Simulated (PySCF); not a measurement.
Stepwise substitution at one centre (In F-N(CH3)2). Gas-phase values, no solvent. One relaxed conformer stands for each flexible species; it need not be the lowest. Strings in code marks are SMILES.

The HOMO from two functionals at the same geometries (CAM-B3LYP-D3(BJ)/def2-SVP), both in PySCF: PBE-D3(BJ)/def2-TZVP and CAM-B3LYP-D3(BJ)/def2-TZVP. 

| species | PBE-D3(BJ)/def2-TZVP (eV) | CAM-B3LYP-D3(BJ)/def2-TZVP (eV) |
|---|---|---|
| 0 of 3 F replaced by N(CH3)2 (`[In]([F])([F])[F]`) | -9.18 | -12.73 |
| 1 of 3 F replaced by N(CH3)2 (`C[N](C)[In]([F])[F]` (C–N–In–F torsion 180°)) | -5.52 | -8.19 |
| 2 of 3 F replaced by N(CH3)2 | -4.73 | -7.35 |
| 3 of 3 F replaced by N(CH3)2 (`C[N](C)[In]([N](C)C)[N](C)C`) | -4.38 | -6.97 |

Over these rows, drawn at random from the members with no instability flagged (it was tested for open shells, ions and some series alone), PBE minus CAM-B3LYP-D3(BJ): mean +2.86 eV, from +2.60 eV to +3.54 eV.
